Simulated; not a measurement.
## Four-centre ligand exchange

Start structure (C3H11B, closed shell), relaxed at PBE0-D4/def2-TZVP:

```
atom    x (Å)    y (Å)    z (Å)
  B1  -0.6706   1.0994   0.6647
  C2   0.2139   0.0573   1.3931
  C3  -0.1157  -1.4194   1.2263
  H4  -1.7716   0.8192   0.2784
  H5  -0.3037   2.2363   0.5628
  H6   1.2833   0.2699  -1.6598
  C7   0.3872   0.3992  -2.2662
  H8   0.0458   0.3612   2.4468
  H9   1.2816   0.2547   1.2461
 H10   0.0941  -1.7528   0.2071
 H11   0.4656  -2.0513   1.9024
 H12  -1.1746  -1.6099   1.4168
 H13  -0.1565   1.2864  -1.9377
 H14  -0.2519  -0.4780  -2.1712
 H15   0.6735   0.5278  -3.3098
```

The step: C₂H₇B ([BH2][CH2][CH3]) + CH₄ → CH₅B ([BH2][CH3]) + C₂H₆ (CC); bonds formed: B1–C7, C2–H6; bonds broken: B1–C2, H6–C7. Basis: def2-TZVPP and def2-QZVPP; cores frozen in the correlated methods. Extrapolation: Hartree–Fock as exp(−7.88 √X), correlation as X^−2.97. Energies below are by CCSD(T) at an estimated basis limit (MP2 extrapolated from triple and quadruple zeta, plus CCSD(T) − MP2 in triple zeta).

Task: What are the electronic barrier and the energy of the step, from the start structure to the end structure? (To be estimated.)

Result: By the calculation: Barrier 139.8 kJ/mol; step energy -1.4 kJ/mol (downhill); reverse barrier, their difference, 141.3 kJ/mol. Barrier and step energy count from the start structure, the reverse barrier from the end structure.

The saddle point: One imaginary mode of 1160i cm⁻¹.
```tsv
pair	start (Å)	saddle (Å)	end (Å)
B1–C7	3.19	1.76	1.55
C2–H6	3.24	1.46	1.09
B1–C2	1.55	1.76	3.10
H6–C7	1.09	1.44	3.06
```

Zero-point energy (harmonic, PBE0-D4): ZPE is 342.1 kJ/mol at the start and 348.3 kJ/mol at the saddle, so the barrier goes from 139.8 to 146.0 kJ/mol.

T1 diagnostic: at most 0.009.

Labels in which every atom is bracketed show which atoms are joined, not bond orders.

For scale, one of the runs: CCSD(T)/def2-TZVPP, 278 basis functions, launched by `dft run in.yaml --threads 4 --pin off --events-out ev --progress --plain --max-ram 9574MiB`. Time: 3.1 min of wall clock on 4 CPU threads of an Arm Neoverse V1; the host was shared. Peak host memory: 8.1 GiB.
